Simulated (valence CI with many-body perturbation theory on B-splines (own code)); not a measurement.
**Hs77+: electric-dipole lines**

Calculated by configuration interaction combined with many-body perturbation theory (CI+MBPT): three valence electrons over a frozen Dirac-Fock core [Ar] 3d10, radial functions for each j: 11 s, 11 p, 10 d, 8 f, 5 g, 2 h, with the one-electron correlation potential Σ1 (screened to all orders), the two-electron term Σ2, the three-electron term Σ3, Breit, model QED; selected single and double excitations, second order for the rest, scaled by the run's own slope (own B-spline code, finite nucleus).

The last digits are not significant, and no measured levels were compared; by estimate large intervals hold to a few tenths of a per cent, small ones and those within an open d or f shell to about a per cent.

Lines 1 to 50 of 556 in falling wavelength, among levels below 2939.4 eV, chosen from the strongest by gf and those to the six lowest levels. Wavelengths and rates use the calculated energies. Electric multipoles are in the length gauge with retardation, E1 and E2 with the static RPA response of the core. Weak lines are less certain than strong ones. Lines between different terms over intervals too small for the method are left out, as are lines whose strength nearly cancels. Where a level lies close to another of its J and parity, the split of strength between their lines is uncertain. The highest levels of a list are the least certain.

Levels are named by their leading jj configuration (3d3/2^4 stands for four electrons in 3d with j = 3/2), which in mixed levels can hold well under half, so a name can repeat and another be missing. Letters in brackets count levels of one name in rising energy.

| λ vac (nm) | Upper | Lower | A (s⁻¹) | S (a.u.) with core polarisation | S without |
| --- | --- | --- | --- | --- | --- |
| 12.22 | (4s^2 5p1/2) J=1/2 | (4s^2 5s) J=1/2 | 4.48e+10 | 8.08e-02 | 8.20e-02 |
| 7.289 | (4p1/2 4d3/2 4f5/2) J=9/2 | (4s 4d3/2 4f5/2) J=9/2 | 2.21e+10 | 4.22e-02 | 4.43e-02 |
| 7.130 | (4s 4p1/2 4p3/2) J=3/2 [a] | (4s^2 4p3/2) J=3/2 | 7.85e+09 | 5.62e-03 | 5.90e-03 |
| 7.130 | (4s 4p1/2 4d3/2) J=5/2 | (4s^2 4d3/2) J=3/2 | 3.97e+10 | 4.26e-02 | 4.47e-02 |
| 6.966 | (4p1/2 4d3/2 4d5/2) J=9/2 | (4s 4d3/2 4d5/2) J=7/2 [b] | 2.62e+10 | 4.37e-02 | 4.60e-02 |
| 6.853 | (4p1/2 4p3/2 4f5/2) J=9/2 | (4s 4p3/2 4f5/2) J=7/2 [b] | 3.59e+10 | 5.70e-02 | 5.99e-02 |
| 6.818 | (4p1/2 4d3/2 4f5/2) J=9/2 | (4s 4d3/2 4f5/2) J=7/2 [a] | 5.39e+10 | 8.43e-02 | 8.84e-02 |
| 6.721 | (4p1/2 4p3/2 4d5/2) J=7/2 [b] | (4s 4p3/2 4d5/2) J=5/2 [b] | 3.95e+10 | 4.74e-02 | 4.98e-02 |
| 6.715 | (4p1/2 4p3/2 4f7/2) J=11/2 | (4s 4p3/2 4f7/2) J=9/2 [b] | 5.15e+10 | 9.23e-02 | 9.68e-02 |
| 6.648 | (4s 4p1/2 4f5/2) J=7/2 | (4s^2 4f5/2) J=5/2 | 6.01e+10 | 6.97e-02 | 7.31e-02 |
| 6.622 | (4p1/2 4p3/2 4f7/2) J=9/2 [b] | (4s 4p3/2 4f7/2) J=7/2 [b] | 4.32e+10 | 6.19e-02 | 6.49e-02 |
| 6.618 | (4p1/2 4d5/2^2) J=9/2 | (4s 4d5/2^2) J=7/2 | 5.12e+10 | 7.32e-02 | 7.69e-02 |
| 6.592 | (4s 4p1/2 4d5/2) J=7/2 | (4s^2 4d5/2) J=5/2 | 5.49e+10 | 6.20e-02 | 6.51e-02 |
| 6.550 | (4s 4p1/2 4p3/2) J=5/2 | (4s^2 4p3/2) J=3/2 | 4.90e+10 | 4.08e-02 | 4.29e-02 |
| 6.535 | (4s 4p1/2 4f7/2) J=9/2 | (4s^2 4f7/2) J=7/2 | 7.42e+10 | 1.02e-01 | 1.07e-01 |
| 6.518 | (4p1/2 4d3/2 4d5/2) J=9/2 | (4s 4p3/2 4f5/2) J=9/2 | 3.12e+10 | 4.26e-02 | 4.47e-02 |
| 6.466 | (4p1/2 4d5/2^2) J=5/2 | (4s 4d5/2^2) J=3/2 | 4.93e+10 | 3.95e-02 | 4.15e-02 |
| 6.399 | (4s 4p1/2 4f5/2) J=5/2 [b] | (4s^2 4f5/2) J=5/2 | 5.48e+10 | 4.25e-02 | 4.46e-02 |
| 6.396 | (4s 4p1/2 4f7/2) J=7/2 [b] | (4s^2 4f7/2) J=7/2 | 5.67e+10 | 5.86e-02 | 6.15e-02 |
| 6.368 | (4s 4p1/2 4f5/2) J=3/2 | (4s^2 4f5/2) J=5/2 | 6.90e+10 | 3.52e-02 | 3.69e-02 |
| 6.305 | (4s 4p1/2 4f7/2) J=5/2 | (4s^2 4f7/2) J=7/2 | 6.96e+10 | 5.16e-02 | 5.41e-02 |
| 6.279 | (4p1/2 4p3/2 4d3/2) J=7/2 | (4s 4p3/2 4d3/2) J=7/2 | 4.54e+10 | 4.44e-02 | 4.66e-02 |
| 6.266 | (4s 4p1/2 4d5/2) J=5/2 [b] | (4s^2 4d5/2) J=5/2 | 5.56e+10 | 4.05e-02 | 4.25e-02 |
| 6.255 | (4p1/2^2 4p3/2) J=3/2 | (4s 4p1/2 4p3/2) J=3/2 [b] | 5.25e+10 | 2.54e-02 | 2.66e-02 |
| 6.235 | (4p1/2 4p3/2 4d5/2) J=5/2 [a] | (4s 4p3/2 4d5/2) J=3/2 [a] | 4.98e+10 | 3.58e-02 | 3.76e-02 |
| 6.224 | (4s 4p1/2^2) J=1/2 | (4s^2 4p1/2) J=1/2 | 1.14e+11 | 2.71e-02 | 2.85e-02 |
| 6.218 | (4p1/2 4p3/2 4f5/2) J=9/2 | (4s 4d3/2 4d5/2) J=9/2 | 4.29e+10 | 5.09e-02 | 5.34e-02 |
| 6.190 | (4s 4p1/2 4d5/2) J=3/2 | (4s^2 4d5/2) J=5/2 | 7.22e+10 | 3.38e-02 | 3.55e-02 |
| 6.184 | (4p1/2^2 4d5/2) J=5/2 | (4s 4p1/2 4d5/2) J=3/2 | 5.53e+10 | 3.87e-02 | 4.07e-02 |
| 6.153 | (4p1/2 4d5/2^2) J=3/2 | (4s 4d5/2^2) J=5/2 | 8.00e+10 | 3.68e-02 | 3.86e-02 |
| 6.111 | (4p1/2^2 4f5/2) J=5/2 | (4s 4p1/2 4f5/2) J=3/2 | 6.97e+10 | 4.71e-02 | 4.94e-02 |
| 6.110 | (4p1/2^2 4d5/2) J=5/2 | (4s 4p1/2 4d5/2) J=5/2 [b] | 6.96e+10 | 4.70e-02 | 4.94e-02 |
| 6.104 | (4p1/2 4d3/2^2) J=3/2 | (4s 4d3/2^2) J=5/2 | 9.16e+10 | 4.11e-02 | 4.32e-02 |
| 6.098 | (4p1/2 4d5/2^2) J=5/2 | (4s 4d5/2^2) J=5/2 | 5.64e+10 | 3.79e-02 | 3.97e-02 |
| 6.090 | (4p1/2 4p3/2 4f7/2) J=7/2 [b] | (4s 4p3/2 4f7/2) J=5/2 [a] | 6.42e+10 | 5.72e-02 | 5.99e-02 |
| 6.083 | (4p1/2^2 4f5/2) J=5/2 | (4s 4p1/2 4f5/2) J=5/2 [b] | 8.28e+10 | 5.52e-02 | 5.79e-02 |
| 6.058 | (4p1/2^2 4f7/2) J=7/2 | (4s 4p1/2 4f7/2) J=5/2 | 9.75e+10 | 8.55e-02 | 8.96e-02 |
| 5.995 | (4p1/2 4p3/2 4f7/2) J=5/2 [b] | (4s 4p3/2 4f7/2) J=3/2 | 9.39e+10 | 5.99e-02 | 6.28e-02 |
| 5.995 | (4p1/2 4d5/2^2) J=7/2 | (4s 4d5/2^2) J=9/2 | 8.21e+10 | 6.99e-02 | 7.33e-02 |
| 5.976 | (4p1/2^2 4f7/2) J=7/2 | (4s 4p1/2 4f7/2) J=7/2 [b] | 9.60e+10 | 8.09e-02 | 8.49e-02 |
| 5.975 | (4p1/2 4p3/2 4d5/2) J=3/2 [a] | (4s 4p3/2 4d5/2) J=5/2 [a] | 1.01e+11 | 4.24e-02 | 4.45e-02 |
| 5.970 | (4p1/2 4d5/2^2) J=9/2 | (4s 4d5/2^2) J=9/2 | 5.26e+10 | 5.53e-02 | 5.80e-02 |
| 5.957 | (4s 4p1/2 4p3/2) J=3/2 [b] | (4s^2 4p3/2) J=3/2 | 7.53e+10 | 3.14e-02 | 3.30e-02 |
| 5.946 | (4p1/2 4p3/2 4f7/2) J=5/2 [a] | (4s 4p3/2 4f7/2) J=7/2 [a] | 7.56e+10 | 4.71e-02 | 4.94e-02 |
| 5.913 | (4p1/2 4p3/2 4d5/2) J=5/2 [a] | (4s 4p3/2 4d5/2) J=5/2 [a] | 5.88e+10 | 3.60e-02 | 3.78e-02 |
| 5.897 | (4p1/2 4p3/2 4f7/2) J=7/2 [a] | (4s 4p3/2 4f7/2) J=9/2 [a] | 9.22e+10 | 7.46e-02 | 7.83e-02 |
| 5.874 | (4p1/2^2 4f5/2) J=5/2 | (4s 4p1/2 4f5/2) J=7/2 | 1.46e+11 | 8.76e-02 | 9.19e-02 |
| 5.870 | (4s 4p1/2 4p3/2) J=1/2 | (4s^2 4p3/2) J=3/2 | 8.21e+10 | 1.64e-02 | 1.72e-02 |
| 5.859 | (4p1/2^2 4f7/2) J=7/2 | (4s 4p1/2 4f7/2) J=9/2 | 1.40e+11 | 1.11e-01 | 1.17e-01 |
| 5.844 | (4p1/2^2 4d3/2) J=3/2 | (4s 4p1/2 4d3/2) J=5/2 | 1.58e+11 | 6.22e-02 | 6.53e-02 |

Timing: the run behind this took 84 s on one thread of AMD EPYC 7R43 (Zen 3). The host was shared with other jobs.
